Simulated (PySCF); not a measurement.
Two species compared at the same levels of theory.

First species: C7H7Cl.
Atom-mapped SMILES: `[CH3:1][C@:2]12[CH:3]=[CH:4][C@@:5]1([Cl:6])[CH:7]=[CH:8]2` (hydrogens: H9, H10, H11 on C1; H12 on C3; H13 on C4; H14 on C7; H15 on C8)

Geometry (GFN2-xTB, Å), atoms numbered from 1 in this order:
```xyz
15
C7H7Cl angstrom
C     -1.263    1.304   -0.228
C     -0.284    0.253    0.223
C      1.005    0.662    0.915
C      1.796    0.004    0.072
C      0.651   -0.544   -0.749
Cl     0.687   -0.325   -2.488
C     -0.007   -1.787   -0.192
C     -0.783   -1.116    0.654
H     -0.737    2.112   -0.733
H     -1.794    1.712    0.630
H     -1.985    0.871   -0.917
H      1.170    1.236    1.807
H      2.853   -0.154   -0.021
H      0.169   -2.822   -0.413
H     -1.480   -1.397    1.419
```

Second species: 2-oxetanone, C3H4O2.
Geometry (GFN2-xTB, Å), atoms numbered from 1 in this order:
```
atom  x, y, z in Å
O1     2.2734   -0.5570   -0.1788
C2     1.0980   -0.4069   -0.1248
C3     0.1466    0.7341    0.1935
C4    -0.9220   -0.3298   -0.0817
O5     0.1038   -1.3021   -0.3548
H6     0.2058    1.1035    1.2134
H7     0.1872    1.5662   -0.5037
H8    -1.5489   -0.1680   -0.9591
H9    -1.5304   -0.6339    0.7707
```

Levels: PBE0/def2-SVPD for dipole moment, HOMO energy, LUMO energy, HOMO–LUMO gap, static isotropic polarisability and electronic spatial extent ⟨r²⟩ about the centre of nuclear charge; TDDFT PBE0/def2-SVPD for lowest singlet excitation; TDA PBE0/def2-SVPD for lowest triplet excitation (Tamm–Dancoff); GFN2-xTB for rotational constant A and rotational constant C. Geometries: GFN2-xTB. All species are isolated and taken at one optimised geometry, non-relativistic unless stated; the electronic structure was computed with PySCF and density fitting.

Values for the first species:

```
Dipole moment                                                     : 2.20 D
HOMO energy                                                       : -7.28 eV
LUMO energy                                                       : -1.06 eV
HOMO–LUMO gap                                                     : 6.22 eV
Lowest singlet excitation                                         : 5.07 eV
Lowest triplet excitation (Tamm–Dancoff)                          : 3.59 eV
Static isotropic polarisability                                   : 86.4 au
Electronic spatial extent ⟨r²⟩ about the centre of nuclear charge : 942 bohr²
Rotational constant A                                             : 2.572 GHz
Rotational constant C                                             : 1.589 GHz
```

Problem. Estimate the same properties for the second species, and the change in each.

Solution. 
| property | first | second | second less first |
| --- | --- | --- | --- |
| dipole moment | 2.20 D | 4.30 D | +2.10 D |
| HOMO energy | -7.28 eV | -8.34 eV | -1.06 eV |
| LUMO energy | -1.06 eV | 0.00 eV | +1.06 eV |
| HOMO–LUMO gap | 6.22 eV | 8.34 eV | +2.12 eV |
| lowest singlet excitation | 5.07 eV | 6.02 eV | +0.95 eV |
| lowest triplet excitation (Tamm–Dancoff) | 3.59 eV | 5.47 eV | +1.88 eV |
| static isotropic polarisability | 86.4 au | 40.3 au | -46.1 au |
| electronic spatial extent ⟨r²⟩ about the centre of nuclear charge | 942 bohr² | 334 bohr² | -608 bohr² |
| rotational constant A | 2.572 GHz | 12.634 GHz | +10.062 GHz |
| rotational constant C | 1.589 GHz | 3.922 GHz | +2.333 GHz |

On the first: No computed singlet falls in the visible range (750 to 380 nm, 1.65 to 3.26 eV); S1 lies 1.81 eV above its blue end. In wavenumbers S1 is 40900 cm⁻¹ (1 eV = 8065.54 cm⁻¹).

On the second: The polarisability is 5.97 Å³ as a volume (1 au = 0.148185 Å³), or 1.06 au for each of the 38 electrons. The dipole matches unit charges of opposite sign 0.90 Å apart (1 e·Å = 4.8032 D).

Time and hardware: of two timed runs behind this (TDDFT PBE0/def2-SVPD; inputs of 9 to 15 atoms), the shorter needed 9.2 s of wall time and the longer 38 s, on one thread of Arm Neoverse V1 (where recorded). Some hosts were shared with other jobs.
